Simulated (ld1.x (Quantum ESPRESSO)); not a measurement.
# An all-electron radial function and its pseudo partner (Fr (Z = 87))

Columns: radius, all-electron u(r) and pseudo u(r) of the 6s shell (level -28.70 eV) of francium in the configuration [Xe] 4f14 5d10 6s2 6p6 6d0 7s1 7p0; LDA (PZ), scalar-relativistic, TM scheme, ld1.x (Quantum ESPRESSO) 7.5.

```tsv
r (bohr)	all-electron	pseudo
0.210	-0.1756	-0.0590
0.420	0.1015	-0.1317
0.630	0.4812	-0.2336
0.840	0.1019	-0.3782
1.050	-0.4083	-0.5636
1.260	-0.7469	-0.7511
1.470	-0.8882	-0.8730
1.680	-0.8905	-0.8869
1.890	-0.8151	-0.8151
2.100	-0.7058	-0.7058
2.310	-0.5892	-0.5892
2.520	-0.4795	-0.4795
2.730	-0.3832	-0.3832
2.940	-0.3020	-0.3020
3.150	-0.2355	-0.2355
3.360	-0.1822	-0.1822
3.570	-0.1400	-0.1400
3.780	-0.1071	-0.1071
3.990	-0.0815	-0.0815
4.200	-0.0619	-0.0619
4.410	-0.0468	-0.0468
4.620	-0.0354	-0.0354
4.830	-0.0267	-0.0267
5.040	-0.0201	-0.0201
5.250	-0.0151	-0.0151
5.460	-0.0113	-0.0113
```

(1) How many radial nodes do the two functions have?

(2) At about which radius was the pseudo-wave matched?

(3) Where does each function peak?

(4) Is the pseudo-wave norm-conserving?

## Answers

(1) The all-electron 6s function has n − l − 1 = 5 (the table is too coarse to show those close to the nucleus); the pseudo-wave has 0, since the states of the same l below it are removed with the core.

(2) 2.05 bohr, where the columns begin to agree (steps of 0.21 bohr).

(3) Outermost all-electron maximum near 1.68 bohr, pseudo maximum near 1.68 bohr (to the table’s step).

(4) Yes: the TM scheme keeps the norm inside the radius equal to the all-electron one, which fixes the energy derivative of the logarithmic derivative at the level.

Run time: the calculation behind this needed 2 s of wall time on one thread (processor not recorded).
